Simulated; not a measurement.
Gas-phase electronic energies from the program, PBE0-D4/def2-TZVP geometries. CBS: MP2 limit from def2 TZ/QZ plus the TZ coupled-cluster correction, frozen cores. DFT in def2-TZVPP. Each species was taken in one conformer, which may not be the lowest. Close contacts that the SMILES don't draw, and that count in the energies: Al···F 1.99 Å in `[F][Al]([F])[S][AlH2]`.

Reaction (cleavage of the Al–Al bond): `[CH3][Al]([OH])[AlH2]` + `[F][Al]([F])[SH]` → `[F][Al]([F])[S][AlH2]` + `[CH3][AlH][OH]`

```csv
level,ΔE (kJ/mol),difference from CCSD(T)/CBS
LDA (SPW92),-149.3,2.0
revPBE-D4,-132.9,18.4
BLYP-D4,-137.0,14.3
r2SCAN-D4,-156.8,-5.5
PBE0-D4,-142.4,8.9
r2SCANh-D4,-157.4,-6.1
r2SCAN0-D4,-158.1,-6.8
BHLYP-D4,-151.3,0.0
PBE-QIDH,-153.0,-1.7
PBE,-133.2,18.1
CCSD/def2-SVP,-166.1,-14.8
HF/def2-TZVPP,-142.1,9.2
SCS-MP2/def2-TZVPP,-154.3,-3.0
MP2/def2-QZVPP,-163.8,-12.5
HF/CBS(def2),-142.5,8.8
MP2/CBS(def2),-165.5,-14.2
CCSD(T)/CBS,-151.3,0
```

Largest T1 diagnostic among the species: 0.012.

At CCSD(T), def2-SVP lies −17.0 kJ/mol from the extrapolated value and def2-TZVPP +4.3 kJ/mol. The D4 term adds −4.3 kJ/mol with B3LYP and −1.9 kJ/mol with PBE0; it sums over pairs of atoms, weighted by their polarisabilities, and B3LYP, whose exchange is more repulsive, gets the larger term. In def2-TZVPP, CCSD(T) changes the Hartree–Fock value by −5.0 kJ/mol (the triples alone add −2.6 kJ/mol) and MP2 changes it by −19.1 kJ/mol.

B3LYP here is the variant with VWN-RPA as its local correlation; programs differ in this.

CCSD(T)/CBS has its own doubt, a few kJ/mol and more with outer-core shells, so smaller differences from it don't rank the levels.

Wall-clock times of runs on species here (5 to 10 atoms): CCSD(T)/def2-SVP single point (4 runs), 0.7 to 3.8 s each; PBE0-D4/def2-TZVPP single point (4 runs), 1.1 to 4.7 s each; r2SCANh-D4/def2-TZVPP single point (4 runs), 1.8 to 8.5 s each; PBE0-D4/def2-TZVP vibrational analysis (4 runs), 26 s to 2.6 min each. They ran on 2 threads of Arm Neoverse V1 (where recorded). Some hosts were shared, so the times are rough. The program was a development build.
